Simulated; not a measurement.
Fractional charge and spin in the 6d shell of hassium: the spin-up occupation runs from 3 to 4 and the spin-down occupation from 0 to 1; the fullest corner is Hs+, [Rn] 5f14 7s2 6d(up 4, down 1). Calculated with a radial shooting solver on a logarithmic mesh with Libxc functionals: scalar-relativistic Kohn-Sham, BLYP, spin-polarised, spherical densities, finite nucleus; Fermi nuclear charge, rms radius of each element as measured or else 0.836 A^(1/3) + 0.57 fm. Energy (eV) above the fullest corner. The planes named below are the two flat planes that join the four corners, with an edge along up + down = one added electron.

| down \ up | 3 | 3.25 | 3.5 | 3.75 | 4 |
|---|---|---|---|---|---|
| 0 | 48.467 | 39.777 | 31.794 | 24.503 | 17.894 |
| 0.25 | 40.231 | 32.272 | 25.005 | 18.418 | 12.496 |
| 0.5 | 32.681 | 25.439 | 18.875 | 12.975 | 7.724 |
| 0.75 | 25.804 | 19.265 | 13.389 | 8.160 | 3.565 |
| 1 | 19.587 | 13.736 | 8.532 | 3.959 | 0.000 |

Corners above the fullest one (they belong to Hs2+ and the next ion): (up 4, down 0) 17.894 eV, (up 3, down 1) 19.587 eV, (up 3, down 0) 48.467 eV. With half an added electron in each spin the energy lies 0.135 eV from the planes, and with half an added electron in spin up alone -1.387 eV. The planes are only a guide here: the flat-plane condition holds for ground states with one frontier orbital, while this shell is degenerate and averaged over m.

Run times: 25 timed runs behind this took 0.38 to 0.4 s of wall time each (median 0.39 s), on one thread (processor not recorded).
